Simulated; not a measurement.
Question: The table gives one normalised radial function P(r) = r R(r) of Rn+ in [Hg] 6p5 (r in bohr). All-electron calculation, scalar-relativistic Kohn-Sham, r2SCAN, spin-unpolarised, spherical densities, finite nucleus; meta-GGA in the generalised Kohn-Sham scheme; Fermi nuclear charge, rms radius 5.6915 fm. Program: a radial shooting solver on a logarithmic mesh with Libxc functionals.

| r | P |
|---|---|
| 0.001941 | 0.0000 |
| 0.003062 | 0.0000 |
| 0.004793 | 0.0000 |
| 0.007502 | 0.0001 |
| 0.01184 | 0.0004 |
| 0.01853 | 0.0022 |
| 0.029 | 0.0103 |
| 0.04575 | 0.0448 |
| 0.07161 | 0.1634 |
| 0.1121 | 0.4818 |
| 0.1768 | 1.0686 |
| 0.2768 | 1.5841 |
| 0.4332 | 1.4456 |
| 0.6835 | 0.7213 |
| 1.07 | 0.1748 |
| 1.674 | 0.0157 |
| 2.642 | 0.0003 |
| 4.135 | 0.0000 |
| 6.472 | 0.0000 |

Which n and l does it have? It may be an empty orbital.

Answer: n = 4, l = 3: the number of nodes gives n - l - 1 = 0, the rise at small r (about r^(l+1), flatter next to the nucleus through relativity) gives l, and the extent must fit the shell. The curve is that of 4f. 4f: eigenvalue -228.45 eV, 0 radial nodes, <r> = 0.407 bohr, 90 % of the charge inside 0.639 bohr.

The calculation behind this took 0.32 s on one thread (processor not recorded).
